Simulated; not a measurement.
The numbers below are computed, except where a source is named.
Problem. Md, 101 electrons, occupied as [Rn] 5f11 6d1 7s2 7p1 (not the ground configuration). Level of theory: Dirac Kohn-Sham, BLYP, spin-unpolarised, spherical densities, finite nucleus; open shells are shared between the two j in proportion to 2j + 1; Fermi nuclear charge, rms radius 5.89 fm (estimated from 0.836 A^(1/3) + 0.57 fm) (a radial shooting solver on a logarithmic mesh with Libxc functionals). Some entries of the table are withheld. Estimate them.

| orbital | occ. | eigenvalue (hartree) | <r^2> (bohr^2) |
|---|---|---|---|
| 1s1/2 | 2 | -5357.631 | 0.0001990 |
| 2s1/2 | 2 | -1038.416 | 0.002882 |
| 2p1/2 | 2 | -1006.367 | (1) |
| 2p3/2 | 4 | -780.0096 | (2) |
| 3s1/2 | 2 | -269.9951 | 0.01874 |
| 3p1/2 | 2 | -254.9293 | 0.01663 |
| 3p3/2 | 4 | -201.5162 | 0.02264 |
| 3d3/2 | 4 | -177.7848 | 0.01678 |
| 3d5/2 | 6 | -167.6032 | 0.01835 |
| 4s1/2 | 2 | -72.66710 | 0.08530 |
| 4p1/2 | 2 | -65.60015 | 0.08393 |
| 4p3/2 | 4 | -51.03417 | 0.1094 |
| 4d3/2 | 4 | -39.87923 | 0.1062 |
| 4d5/2 | 6 | -37.30856 | 0.1139 |
| 4f5/2 | 6 | -22.60850 | 0.1025 |
| 4f7/2 | 8 | -21.88999 | 0.1060 |
| 5s1/2 | 2 | -17.12118 | (3) |
| 5p1/2 | 2 | -14.17210 | 0.3676 |
| 5p3/2 | 4 | -10.35356 | 0.4793 |
| 5d3/2 | 4 | -6.02964 | 0.5742 |
| 5d5/2 | 6 | -5.46363 | 0.6192 |
| 6s1/2 | 2 | -2.65217 | 1.632 |
| 6p1/2 | 2 | -1.74272 | 1.998 |
| 6p3/2 | 4 | -1.11080 | 2.858 |
| 5f5/2 | 4.71429 | -0.68506 | 1.204 |
| 5f7/2 | 6.28571 | -0.59821 | 1.282 |
| 7s1/2 | 2 | -0.24905 | 12.16 |
| 6d3/2 | 0.4 | -0.17735 | 7.342 |
| 6d5/2 | 0.6 | -0.14175 | 8.654 |
| 7p1/2 | 0.333333 | -0.10277 | 21.27 |
| 7p3/2 | 0.666667 | -0.06045 | 33.89 |

Solution. 
(1) 2p1/2 <r^2> (bohr^2): 0.001934
(2) 2p3/2 <r^2> (bohr^2): 0.003088
(3) 5s1/2 <r^2> (bohr^2): 0.3463

Run time: the calculation behind this took 0.2 s on one thread (processor not recorded).
